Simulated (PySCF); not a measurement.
What settings do to a single point of [Bi(SH)2]+

The sound run of [Bi(SH)2]+ (singlet) uses PySCF 2.14.0, RKS BP86, Bi def2-SVP with ECP60, S def2-SVP, H def2-SVP; non-relativistic Hamiltonian with scalar-relativistic core potentials where named; density fitting; no spin-orbit coupling, grid (50, 194), threshold 1e-8 Eh and 55 cycles, at the relaxed geometry:

```xyz
5

Bi    0.0000    1.3929   -0.3567
S     0.0000   -0.3732    1.4091
H     0.0000    0.5278    2.4427
S     0.0000   -0.1303   -2.3330
H     0.0000   -1.3087   -1.6332
```

There Bi1 has a Mulliken charge of 0.80 e and the dipole about the centre of mass is 1.35 D. Each run below changes one thing and starts from free metal ions and neutral atoms unless it says otherwise; with 55 cycles, smearing, a level shift and second-order steps follow where DIIS fails, and their cycles count. Energy shifts count from the sound run.

| change | outcome | cycles | energy shift (eV) | largest force component (eV/Å) | charge on Bi1 (e) | dipole about the centre of mass (D) |
| --- | --- | --- | --- | --- | --- | --- |
| start from a density of up to 30 smeared cycles (not counted) | converged | 9 | 0.0000 | 0.00 | 0.80 | 1.35 |
| H5 put 1.1 Å from Bi1, limit 69 cycles | converged | 10 | 12.76 | 40.00 | 1.05 | 1.61 |

Problem. One further run converged with energy shift (eV) 1.24, largest force component (eV/Å) 3.09, charge on Bi1 (e) 0.80, dipole about the centre of mass (D) 1.38. Which change was it?
A. all coordinates × 1.12
B. threshold 1e-06
C. cycle limit 5

Solution. A.

Problem. And the other changes listed?

Solution. 
```csv
change,outcome,cycles,energy shift (eV),largest force component (eV/Å),charge on Bi1 (e),dipole about the centre of mass (D)
cycle limit 5,not converged,5,–,–,–,–
threshold 1e-06,converged,8,0.0000,0.00,0.80,1.35
```

Unsound on purpose, so not properties of the compound: H5 put 1.1 Å from Bi1, limit 69 cycles.

Forces carry noise of the integration grid, about 0.01 to 0.03 eV/Å.

Run times: 7 timed runs behind this (inputs of 5 atoms; 1 unconverged or failed) lasted 0.6 to 26 s of wall time each (median 1.7 s), on 2 threads of Arm Neoverse V2. The hosts were shared, so the times are rough.
